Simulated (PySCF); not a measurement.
**Electron correlation in Ac²⁺ (actinium, charge +2)**

[Rn] 7s1, 2S determinant. Computed with PySCF 2.14 in cc-pVDZ-X2C (9s8p6d4f1g, 100 functions), with the spin-free X2C one-electron Hamiltonian (Gaussian nucleus). Frozen: [Kr] 4d10 4f14; 27 electrons correlated.

| level | correlation energy (mhartree) |
| --- | --- |
| CCSD | -433.55 |
| (T) | -9.30 |
| CCSD(T) | -442.85 |

Diagnostics: T1 = 0.0048, D1 = 0.0303, largest double amplitude 0.022.

Question: Is a single reference adequate?

Answer: Yes, within this model without spin-orbit coupling: T1 lies below 0.03 and no double amplitude reaches 0.07.

This basis was not built for core-valence correlation, so the inner-shell part is incomplete.
